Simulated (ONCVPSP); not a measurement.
## PW91 ONCV dataset for caesium (Cs), fully relativistic all-electron reference.

Cs, optimised norm-conserving Vanderbilt (ONCV), made with ONCVPSP 4.0.1 (PW91, fully relativistic). Core [Xe], reference 6s0.75 (charge +0.25). Waves: 6s: rc 3.65 bohr, ncon 4, nbas 8, qcut 1.6 1/bohr, 2 projectors, debl 0.3 Ha; p scattering state at 0.24 Ha: rc 3.75 bohr, ncon 3, nbas 6, qcut 1.8 1/bohr, 2 projectors, debl 0.5 Ha; d scattering state at 0.15 Ha: rc 2.90 bohr, ncon 4, nbas 7, qcut 3.7 1/bohr, local. Local part: the d channel. Core correction: none.

Open shells are filled in proportion to 2j + 1.

Question: Does the generator finish with these settings?

Answer: No. ONCVPSP 4.0.1 stopped with "optimize: ERROR ps0norm > uunorm, code will stop": the continuity conditions at rc already need more norm inside rc than the all-electron wave has, so norm conservation cannot be met. It happened in the s channel.

The ONCVPSP run behind this lasted 0.8 s of wall time on one thread (processor not recorded).
